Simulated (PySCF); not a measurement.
PySCF input (PW6B95/def2-TZVPD):

```python
from pyscf import gto, scf, dft

mol = gto.M(
    atom='''
    Ba   -0.00000000   -0.00000000   -0.31928863
    O     0.00000000    0.00000000    1.88015449
    H     0.00000000    0.00000000    2.83892715
    ''',
    basis='def2-tzvpd',
    ecp='def2-tzvp',
    charge=0,
    spin=1,
    symmetry='C2v',
    verbose=4,
)

mf = dft.UKS(mol, xc='pw6b95').density_fit(auxbasis='def2-universal-jkfit')
mf.grids.level = 3
mf.conv_tol = 1e-9
mf.max_cycle = 100
mf.max_memory = 1500
mf.kernel()
if not mf.converged:
    mf = mf.newton()
    mf.kernel(mf.make_rdm1())
mf.analyze()
```

From its output:

```
macro= 88  E= -101.453433453503  delta_E= 8.70921e-09  |g|= 0.000938999  1 KF 2 JK
macro= 89  E= -101.453433486113  delta_E= -3.26102e-08  |g|= 0.00140556  1 KF 3 JK
macro= 90  E= -101.453433473041  delta_E= 1.30724e-08  |g|= 0.0156185  1 KF 4 JK
macro= 91  E= -101.453433465943  delta_E= 7.09744e-09  |g|= 0.00626198  1 KF 4 JK
macro= 92  E= -101.453433462636  delta_E= 3.30758e-09  |g|= 0.00253617  1 KF 4 JK
macro= 93  E= -101.453433457507  delta_E= 5.12847e-09  |g|= 0.00111885  2 KF 5 JK
macro= 94  E= -101.453433525444  delta_E= -6.79368e-08  |g|= 0.00110745  1 KF 4 JK
macro= 95  E= -101.453433481164  delta_E= 4.42803e-08  |g|= 0.0234416  2 KF 5 JK
macro= 96  E= -101.453433469816  delta_E= 1.13477e-08  |g|= 0.00779018  1 KF 5 JK
macro= 97  E= -101.453433453825  delta_E= 1.59908e-08  |g|= 0.00343552  1 KF 5 JK
macro= 98  E= -101.453431834148  delta_E= 1.61968e-06  |g|= 0.00203893  1 KF 5 JK
macro= 99  E= -101.453433469465  delta_E= -1.63532e-06  |g|= 0.0167253  2 KF 5 JK
Canonicalize SCF orbitals
macro X = 100  E=-101.453433469465  |g|= 0.0167253  total 166 KF 572 JK
SCF not converged.
SCF energy = -101.453433469465 after 100 cycles  <S^2> = 0.75010697  2S+1 = 2.000107
**** SCF Summaries ****
Total Energy =                        -101.453433469465438
Nuclear Repulsion Energy =              25.338692432200990
One-electron Energy =                 -197.359637877604825
Two-electron Energy =                   70.567511975938402
Two-electron Coulomb Energy =           83.332647946760062
```

The run did not converge; its last values are not results.
